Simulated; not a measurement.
C2H6FNSSi, SMILES `FC(C=S)N[SiH3]`. The species carries charge 0 and has multiplicity 1.

Cartesian coordinates in Å:
```
F -0.2287 -1.3337 -1.4116
C -0.6532 -0.3903 -0.4955
C -1.8649 -0.8750 0.2535
S -2.3952 -2.3828 0.3323
N 0.3535 -0.0386 0.4292
Si 1.6321 1.0822 0.0762
H -0.9328 0.4989 -1.0767
H -2.3551 -0.0691 0.8046
H 0.5106 -0.7527 1.1266
H 2.1957 1.5306 1.3732
H 2.7326 0.5212 -0.7521
H 1.0056 2.2093 -0.6596
```

(1) Give the diagnostics of a CCSD(T)/def2-TZVPP run (frozen core, the Gaussian-basis code of the program). (Estimate.)

## Answers

(1) The calculation gave: T1 = 0.0139, largest single amplitude 0.026, largest double 0.091, (T) share of the correlation energy 4.1 %, 10 CCSD cycles. The RHF solution is unstable towards an unrestricted one. T1 lies under the customary mark of 0.02 for closed shells.
